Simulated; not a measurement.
The cluster Ti₂C₂, relaxed as a singlet with RKS PBE0-D4/def2-SVP, starting from the GFN1-xTB geometry. Force threshold 0.02 eV/Å.

The restricted singlet is unstable towards broken spin symmetry in Hartree–Fock (as tested in another run); at PBE0-D4/def2-SVP this wasn't settled. Another isomer (quintet) lies 3.12 eV lower at PBE0-D4/def2-TZVP; other spin states weren't run for this one.

Start:

Cartesian coordinates in Å:
```
Ti 2.3524 1.4257 -1.5684
Ti 0.5066 0.3069 -0.3382
C -0.9801 -0.5934 0.6534
C -1.8789 -1.1392 1.2532
```

(1) Estimate the energy that the relaxation releases and the steps that it takes.

(2) Does the start keep its bonding and symmetry?

(3) Predict the relaxed structure.

## Answers

(1) 168.9 kJ/mol, in 7 steps; 37 s on 2 threads of Arm Neoverse V1 on a shared host. No frequencies were taken in this run, so the end may be a saddle point.

(2) By distances, no bond broke or formed. The bond that changes most is Ti1–Ti2, from 2.48 to 1.89 Å (atoms count from 1). Point group C∞v at the start, C∞v at the end, both within 0.05 Å.

(3) 
```tsv
atom	x (Å)	y (Å)	z (Å)
Ti1	1.9863	1.2036	-1.3242
Ti2	0.5812	0.3525	-0.3880
C3	-0.8099	-0.4906	0.5398
C4	-1.7575	-1.0656	1.1724
```
Bond lengths (bridged metal pairs left out): 1 × Ti–Ti 1.89 Å; 1 × C–Ti 1.87 Å; 1 × C–C 1.28 Å.
